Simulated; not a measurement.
Results of a calculation; reference values are marked as such.
Species: Pr2+. Configuration: [Kr] 4d10 4f3 5s1.5 5p6 6p0.5 (fractional occupations, a model configuration). Level of theory: scalar-relativistic Kohn-Sham, PBE, spin-polarised, spherical densities, finite nucleus; open shells are filled with parallel spins first (spin-orbit coupling, left out, can overturn this in heavy ions); Fermi nuclear charge, rms radius 4.8919 fm (a radial shooting solver on a logarithmic mesh with Libxc functionals).

Normalised radial functions P(r) = r R(r), r in bohr:

```
   r/bohr * 5p down, o 5d up (the largest magnitude, 0.876, reaches the edge; | marks zero, & curves that meet)
  0.00158                             &
  0.00184                             &
 0.002142                             &
 0.002513                             &
 0.002926                             &
 0.003406                             &
 0.003966                             &
 0.004654                             &
 0.005418                             &
 0.006307                             o*
 0.007342                             o*
 0.008616                             o*
  0.01003                             o*
  0.01168                             o*
  0.01359                             o *
  0.01595                             o *
  0.01857                             o  *
  0.02162                             o  *
  0.02517                             o   *
   0.0293                             o    *
  0.03439                             |o   *
  0.04003                             |o    *
   0.0466                             |o    *
  0.05425                             | o   *
  0.06367                             | o   *
  0.07412                             |  o *
  0.08629                             |  *o
   0.1005                             |*   o
   0.1179                           * |     o
   0.1372                        *    |     o
   0.1598                     *       |     o
    0.186                    *        |     o
   0.2183                    *        |   o
   0.2541                       *     | o
   0.2958                           * o
   0.3444                         o   |   *
   0.4041                      o      |         *
   0.4704                    o        |            *
   0.5477                   o         |             *
   0.6376                    o        |         *
   0.7422                       o     |  *
    0.871                       *    o|
    1.014              *              |   o
     1.18       *                     |         o
    1.374   *                         |              o
    1.613  *                          |                  o
    1.877     *                       |                    o
    2.186         *                   |                    o
    2.544               *             |                   o
    2.986                    *        |                o
    3.476                        *    |            o
    4.047                           * |         o
    4.711                            *|     o
    5.529                             *   o
    6.436                             * o
    7.493                             *o
    8.723                             &
    10.24                             &
    11.92                             &
    13.87                             &
```

5p down: eigenvalue -35.968 eV, 3 radial nodes at r = 0.105, 0.310, 0.790 bohr, <r> = 1.74 bohr, 90 % of the charge inside 2.53 bohr. 5d up (empty): eigenvalue -15.854 eV, 2 radial nodes at r = 0.290, 0.901 bohr, <r> = 2.50 bohr, 90 % of the charge inside 3.80 bohr.

The calculation behind this took 0.28 s of wall time on one thread (processor not recorded).
